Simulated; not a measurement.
`[CH3][SnH]([AlH2])[SiH3]` + `CN[SiH2]O` → `O[SiH2][NH][AlH2]` + `[CH3][SnH]([CH3])[SiH3]`  (redistribution)

Program: an electronic-structure code. Geometries: PBE0-D4/def2-TZVP. ΔE: electronic, gas phase. CCSD(T)/CBS adds triple-zeta CCSD(T) − MP2 to the extrapolated MP2 energy (def2 sets, frozen cores). DFT in def2-TZVPP. B3LYP here is the variant with VWN-RPA as its local correlation; programs differ in this. Elements past krypton have def2 core potentials. For Sn outer-core shells are correlated without core-valence functions, which leaves a few kJ/mol of doubt a bond. Each species was taken in one conformer, which may not be the lowest.

**Question.** Is it downhill or uphill in electronic energy at CCSD(T)/CBS, and by how much? (Best estimate.)

**Answer.** The calculation gave: Downhill: ΔE = -131.1 kJ/mol.

**Question.** What do these levels give: r2SCAN-D4, PBE0-D4, B3LYP-D4, ωB97X-V, ωB97M-V, PBE, B3LYP, MP2/def2-TZVPP, SCS-MP2/def2-TZVPP, CCSD(T)/def2-TZVPP, MP2/def2-QZVPP, HF/CBS(def2)? (An estimate is asked.)

**Answer.** Computed: r2SCAN-D4 -126.3, PBE0-D4 -112.3, B3LYP-D4 -122.8, ωB97X-V -124.1, ωB97M-V -129.1, PBE -108.9, B3LYP -121.0, MP2/def2-TZVPP -138.9, SCS-MP2/def2-TZVPP -136.2, CCSD(T)/def2-TZVPP -131.3, MP2/def2-QZVPP -139.4, HF/CBS(def2) -126.8 kJ/mol.

Largest T1 diagnostic among the species: 0.012.

In def2-TZVPP, CCSD(T) changes the Hartree–Fock value by −6.6 kJ/mol (the triples alone add −1.0 kJ/mol) and MP2 changes it by −14.1 kJ/mol.

Wall times of runs on species here (10 to 14 atoms): PBE0-D4/def2-TZVPP single point (4 runs), 1.8 to 3.6 s each on 2 to 4 threads, plus one NVIDIA H100 GPU for one of the runs; PBE0-D4/def2-TZVP vibrational analysis (3 runs), 2.3 to 3.9 min each on 2 to 4 threads. They ran on various AMD EPYC, Arm Neoverse and Intel Xeon processors (where recorded). Some hosts and some GPUs were shared, so the times are rough. The program was a development build.
